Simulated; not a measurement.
The radium ion Ra8+ is in [Hg]. Calculated with a radial shooting solver on a logarithmic mesh with Libxc functionals: scalar-relativistic Kohn-Sham, PBEsol, spin-polarised, spherical densities, finite nucleus; Fermi nuclear charge, rms radius of each element as measured or else 0.836 A^(1/3) + 0.57 fm. Open shells are filled with parallel spins first. One electron is removed from 5d, 5p, 6s, 5s in turn, with full relaxation. Which removal costs least, and what does each cost?

Answer. 6s 127.90 eV; 5d 173.59 eV; 5p 266.35 eV; 5s 350.33 eV. The 6s electron leaves first.

Time and hardware: 5 timed runs behind this took 0.2 to 0.21 s of wall time each (median 0.21 s), on one thread (processor not recorded).
